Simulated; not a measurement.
Results of a calculation; reference values are marked as such.
Ionisation ladder of fermium, from Fm19+ to Fm25+. Each ion is in the ground configuration listed by NIST, and IE = E(next ion) - E(this ion). Code: a radial shooting solver on a logarithmic mesh with Libxc functionals. Model: scalar-relativistic Kohn-Sham, SCAN, spin-polarised, spherical densities, finite nucleus; open shells are filled with parallel spins first (spin-orbit coupling, left out, can overturn this in heavy ions); meta-GGA in the generalised Kohn-Sham scheme; Fermi nuclear charge, rms radius 5.89 fm (estimated from 0.836 A^(1/3) + 0.57 fm).

species       configuration  E (hartree)  IE, Delta-SCF (eV)  IE, NIST (eV)    kind  error (eV)
Fm19+              [Hg] 5f1  -34584.2890              389.55            402  theory       -12.5
Fm20+                  [Hg]  -34569.9733              433.91            430  theory        +3.9
Fm21+    [Xe] 4f14 5d10 6s1  -34554.0273              457.11            453  theory        +4.1
Fm22+        [Xe] 4f14 5d10  -34537.2290              625.66            616  theory        +9.7
Fm23+         [Xe] 4f14 5d9  -34514.2364              657.40            647  theory       +10.4
Fm24+         [Xe] 4f14 5d8  -34490.0774              689.37            680  theory        +9.4
Fm25+         [Xe] 4f14 5d7  -34464.7435              721.55            716  theory        +5.6

Reference values: NIST Atomic Spectra Database (exp. = measured, semi-emp. = semi-empirical, theory = theoretical value adopted there). The ionisation energy per charge of the ion left behind rises most, in proportion, at Fm22+ ([Xe] 4f14 5d10), from 20.778 to 27.203 eV. Open shells are spherical and high-spin; term and fine-structure splittings are not resolved. Spin-orbit splitting is averaged out at the scalar-relativistic level.

Time and hardware: 8 timed runs behind this took 0.25 to 3 s of wall time each (median 0.26 s), on one thread (processor not recorded).
